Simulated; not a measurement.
All-electron atom: Br2+ in [Ar] 3d10 4s2 4p2.5 4f0.5 (fractional occupations, a model configuration). All-electron calculation, Dirac Kohn-Sham, PBE, spin-unpolarised, spherical densities, finite nucleus; open shells fill j = l - 1/2 first; Fermi nuclear charge, rms radius 4.1629 fm. Program: a radial shooting solver on a logarithmic mesh with Libxc functionals.

Normalised radial functions P(r) = r R(r) (large component), r in bohr:

r,3p3/2,4p1/2,4p3/2
0.003061,0.0045,0.0023,0.0014
0.004791,0.0106,0.0047,0.0034
0.007559,0.0249,0.0100,0.0080
0.01193,0.0571,0.0214,0.0182
0.01882,0.1250,0.0446,0.0399
0.02945,0.2523,0.0869,0.0805
0.04647,0.4613,0.1543,0.1468
0.07331,0.7007,0.2270,0.2216
0.1157,0.7520,0.2305,0.2325
0.181,0.2787,0.0579,0.0704
0.2856,-0.7310,-0.2664,-0.2518
0.4507,-1.4269,-0.3805,-0.3835
0.711,-1.0874,0.0407,0.0153
1.122,-0.3660,0.6604,0.6372
1.756,-0.0467,0.8072,0.8080
2.77,-0.0013,0.4053,0.4181
4.371,0.0000,0.0732,0.0783
6.896,0.0000,0.0032,0.0036
10.79,0.0000,0.0000,0.0000
17.03,0.0000,0.0000,0.0000

3p3/2: eigenvalue -199.63 eV, 1 radial node at r = 0.208 bohr, <r> = 0.567 bohr, 90 % of the charge inside 0.866 bohr. 4p1/2: eigenvalue -31.850 eV, 2 radial nodes at r = 0.198, 0.690 bohr, <r> = 1.79 bohr, 90 % of the charge inside 2.67 bohr. 4p3/2: eigenvalue -31.165 eV, 2 radial nodes at r = 0.202, 0.703 bohr, <r> = 1.82 bohr, 90 % of the charge inside 2.71 bohr.

The run behind this took 0.1 s on one thread of Arm Neoverse V2. The host was shared with other jobs, which can slow a run.
